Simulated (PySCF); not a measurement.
A series of related compounds: [Cu(NH3)2]+, [CuH6N2]+; `[CH2]1=[CH2]->[Cu+]<-12<-[CH2]=[CH2]->2`, [C4H8Cu]+; `[CH]1#[CH]->[Cu+]<-12<-[CH]#[CH]->2`, [C4H4Cu]+.

Gas phase, averaged over atoms made equivalent by symmetry, fast rotation or ring inversion, non-relativistic, one computed conformer. σ from GIAO-B3LYP/pcSseg-1 (pcSseg-2 on Cu); coordinates at the PBE0-D3(BJ)/def2-SVP level; PySCF.

Chemical shifts δ = σref − σ; TMS for $^{1}$H (31.38 ppm), all at this level.

Question: How does the $^{63}$Cu shielding change along the series?

Answer: 
```tsv
compound	change	σ (ppm)	HOMO–LUMO gap (eV)
[Cu(NH3)2]+	base	992	6.61
[Cu(C2H4)2]+	both: NH3 to C2H4	1369	6.55
[Cu(C2H2)2]+	both: NH3 to C2H2	996	7.12
```

Question: How does the $^{1}$H shift change along the series?

Answer: 
```tsv
compound	change	δ (ppm)	HOMO–LUMO gap (eV)
[Cu(NH3)2]+	base	2.15	6.61
[Cu(C2H4)2]+	both: NH3 to C2H4	6.52	6.55
[Cu(C2H2)2]+	both: NH3 to C2H2	4.76	7.12
```

Cost: 3 timed runs behind this (B3LYP/pcSseg-1 Cu:pcSseg-2 NMR shielding; inputs of 9 to 13 atoms) needed 5.9 to 21 s of wall time each, on one thread of Arm Neoverse V1 (where recorded). Some hosts were shared, so the times are rough.
